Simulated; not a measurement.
Geometry optimisation, DFT PBEsol, scalar-relativistic, plane waves, PAW.

input.yaml

```yaml
accuracy: low
crystal:
  lattice:
    - [7.53, 0.0, 0.0]
    - [-3.765, 6.521171, 0.0]
    - [0.0, 0.0, 12.0]
  atoms:
    - { symbol: B, position: [0.0, 0.0, 0.0833333] }
    - { symbol: "N", position: [0.2222222, 0.1111111, 0.0833333] }
    - { symbol: B, position: [0.0, 0.3333333, 0.0833333] }
    - { symbol: "N", position: [0.2222222, 0.4444444, 0.0833333] }
    - { symbol: B, position: [0.0, 0.6666667, 0.0833333] }
    - { symbol: "N", position: [0.2222222, 0.7777778, 0.0833333] }
    - { symbol: B, position: [0.3333333, 0.0, 0.0833333] }
    - { symbol: "N", position: [0.5555556, 0.1111111, 0.0833333] }
    - { symbol: B, position: [0.3333333, 0.3333333, 0.0833333] }
    - { symbol: "N", position: [0.5555556, 0.4444444, 0.0833333] }
    - { symbol: B, position: [0.3333333, 0.6666667, 0.0833333] }
    - { symbol: "N", position: [0.5555556, 0.7777778, 0.0833333] }
    - { symbol: B, position: [0.6666667, 0.0, 0.0833333] }
    - { symbol: "N", position: [0.8888889, 0.1111111, 0.0833333] }
    - { symbol: B, position: [0.6666667, 0.3333333, 0.0833333] }
    - { symbol: "N", position: [0.8888889, 0.4444444, 0.0833333] }
    - { symbol: B, position: [0.6666667, 0.6666667, 0.0833333] }
    - { symbol: "N", position: [0.8888889, 0.7777778, 0.0833333] }
    - { symbol: Cl, position: [-0.0176337, 0.4921079, 0.285] }
    - { symbol: H, position: [-0.0118883, 0.6542654, 0.3225] }
basis:
  ecutwfc: 420.0
kpoints:
  mp_grid: { grid: [2, 2, 1] }
hamiltonian:
  xc: pbesol
scf:
  occupations: { method: fermi_dirac, width: 0.05 }
  lower_state_search: "off"
relax:
  f_tol: 0.08
  max_steps: 25
  adjacent_minimum: "off"
```

Command:

```bash
$ dft run input.yaml --threads 1 --pin off --max-ram 3072MiB --backend cpu --events-out ev --progress --plain --runs-dir out
```

Where does it end, and by what steps?

It converged. The threshold is loose, so the end isn't yet a minimum. The force dipped under the threshold on the way, but the program's further checks kept it going. Limits of this set-up: slab without dipole correction, no dispersion correction for a molecule that may bind weakly, low accuracy level. After 14 steps the energy has fallen by 0.892 eV; Cl19 moved furthest, 1.29 Å.

| step | energy less start (eV) | largest force component (eV/Å) | accepted |
| --- | --- | --- | --- |
| 0 | 0.0000 | 2.581 | yes |
| 1 | -0.5163 | 1.242 | yes |
| 2 | -0.7043 | 0.642 | yes |
| 3 | -0.8069 | 0.323 | yes |
| 4 | -0.8532 | 0.158 | yes |
| 5 | -0.8753 | 0.075 | yes |
| 6 | -0.8800 | 0.151 | yes |
| 7 | -0.8830 | 0.064 | yes |
| 8 | -0.8844 | 0.167 | yes |
| 9 | -0.8864 | 0.076 | yes |
| 10 | -0.8843 | 0.389 | no |
| 11 | -0.8877 | 0.095 | yes |
| 12 | -0.8882 | 0.226 | yes |
| 13 | -0.8915 | 0.070 | yes |
| 14 | -0.8915 | 0.070 | yes |

```xyz
20
Lattice="7.5300 0.0000 0.0000 -3.7650 6.5212 0.0000 0.0000 0.0000 12.0000" Properties=species:S:1:pos:R:3
B -0.027 -0.008 0.946
N 1.229 0.716 0.945
B -1.281 2.164 0.942
N -0.027 2.889 0.941
B -2.537 4.338 0.934
N -1.282 5.063 0.950
B 2.484 -0.008 0.946
N 3.738 0.715 0.943
B 1.228 2.165 0.944
N 2.483 2.889 0.943
B -0.025 4.337 0.946
N 1.228 5.063 0.945
B 4.994 -0.009 0.945
N 6.248 0.716 0.943
B 3.738 2.164 0.941
N 4.993 2.889 0.937
B 2.482 4.338 0.945
N 3.739 5.063 0.949
Cl -1.792 3.494 4.660
H -2.268 4.144 3.644
```

The run took 100 s on 1 thread of AMD EPYC 7R43 64-Core Processor (Zen 3) (shared host), peak memory 0.82 GiB.
